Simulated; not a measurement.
Task: All-electron atom: No15+ in [Hg] 5f6 7d1 (not the ground configuration). Method: non-relativistic Kohn-Sham, TPSS, spin-polarised, spherical densities, point nucleus; open shells are filled with parallel spins first (spin-orbit coupling, left out, can overturn this in heavy ions); meta-GGA in the generalised Kohn-Sham scheme; relativity is left out, which matters for an element this heavy; computed with a radial shooting solver on a logarithmic mesh with Libxc functionals. Some entries of the table are withheld. Estimate them.

orbital  occ.  eigenvalue (eV)  <r> (bohr)
1s down     1        -124835.4     0.01481
1s up       1        -124835.4     0.01481
2s up       1        -22359.54     0.06175
2s down     1        -22359.41     0.06175
2p up       3        -21712.91     0.05202
2p down     3        -21712.83     0.05202
3s up       1        -6056.409      0.1525
3s down     1        -6054.531      0.1525
3p up       3        -5733.778      0.1443
3p down     3        -5732.061      0.1442
3d up       5        -5132.938      0.1245
3d down     5        -5131.651      0.1245
4s up       1        -1833.477      0.3190
4s down     1        -1833.016      0.3189
4p up       3        -1678.890      0.3168
4p down     3        -1678.318      0.3167
4d up       5        -1390.069      0.3095
4d down     5        -1389.217      0.3094
4f up       7        -986.8220      0.2896
4f down     7        -985.2866      0.2896
5s up       1        -634.3155      0.6313
5s down     1        -628.7608      0.6303
5p up       3        -569.2753      0.6486
5p down     3        -563.5261      0.6476
5d up       5        -452.2794      0.6891
5d down     5        -446.2055      0.6883
5f up       6              (1)      0.7826
5f down     0              (2)      0.7845
6s up       1        -286.2962         (3)
6s down     1        -282.2127         (4)
7d up       1              (5)       2.261
7d down     0              (6)       2.241

Result: 
(1) 5f up eigenvalue (eV): -305.2251
(2) 5f down eigenvalue (eV): -298.9709
(3) 6s up <r> (bohr): 1.180
(4) 6s down <r> (bohr): 1.190
(5) 7d up eigenvalue (eV): -133.7567
(6) 7d down eigenvalue (eV): -130.2809

Cost: the run behind this took 0.25 s on one thread (processor not recorded).
